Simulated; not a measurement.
`CC([SiH3])[SiH2]F` + `[OH][GeH]([F])[F]` → `[F][GeH]([F])[O][SiH3]` + `CC[SiH2]F`  (ligand exchange at the Si–C bond)

Calculated with an electronic-structure code (gas phase, PBE0-D4/def2-TZVP geometries, no zero-point term in ΔE). CCSD(T)/CBS adds triple-zeta CCSD(T) − MP2 to the extrapolated MP2 energy (def2 sets, frozen cores). This one scheme is used for every species. Functionals use def2-TZVPP. B3LYP here is the variant with VWN-RPA as its local correlation; programs differ in this. For Ge outer-core shells are correlated without core-valence functions, which leaves a few kJ/mol of doubt a bond. Scalar relativity is left out up to krypton. One conformer a species, not always the lowest.

```
             level  ΔE (kJ/mol)  difference from CCSD(T)/CBS
            PBE-D4        -81.4                         16.3
         r2SCAN-D4        -94.8                          2.9
           PBE0-D4        -87.6                         10.1
           ωB97M-V        -95.0                          2.7
            B2PLYP       -104.6                         -6.9
               PBE        -85.3                         12.4
            r2SCAN        -95.8                          1.9
             B3LYP       -106.5                         -8.8
SCS-MP2/def2-TZVPP       -104.0                         -6.3
   CCSD/def2-TZVPP       -102.3                         -4.6
CCSD(T)/def2-TZVPP        -97.7                          0.0
     HF/def2-QZVPP       -130.4                        -32.7
    MP2/def2-QZVPP        -97.8                         -0.1
SCS-MP2/def2-QZVPP       -104.7                         -7.0
      HF/CBS(def2)       -130.8                        -33.1
    CCSD/CBS(def2)       -102.3                         -4.6
       CCSD(T)/CBS        -97.7                            0
```

Largest T1 diagnostic among the species: 0.012.

The D4 term adds +6.3 kJ/mol with B3LYP and +3.4 kJ/mol with PBE0; it sums over pairs of atoms, weighted by their polarisabilities, and B3LYP, whose exchange is more repulsive, gets the larger term. From PBE to PBE0 (25 % exact exchange), in def2-TZVPP and without D4, ΔE moves by −5.7 kJ/mol.

CCSD(T)/CBS has its own doubt, a few kJ/mol and more with outer-core shells, so smaller differences from it don't rank the levels.

Wall-clock times of runs on species here (6 to 14 atoms): PBE-D4/def2-TZVPP single point (4 runs), 2.8 to 3.8 s each on 2 to 4 threads; r2SCAN-D4/def2-TZVPP single point (4 runs), 3.9 to 7.5 s each on 2 to 4 threads; B97M-V/def2-TZVPP single point (3 runs), 6 to 9 s each on 2 to 4 threads; wB97M-V/def2-TZVPP single point (4 runs), 7.5 to 66 s each on 2 to 4 threads; MP2/def2-QZVPP single point (3 runs), 9.5 to 86 s each on 2 to 4 threads; PBE0-D4/def2-TZVP vibrational analysis (2 runs), 73 s to 1.7 min each on 2 threads, plus one NVIDIA H100 GPU for one of the runs. They ran on AMD EPYC 7R13 or Arm Neoverse V1 (where recorded). Some hosts and some GPUs were shared with other jobs. The program was a development build.
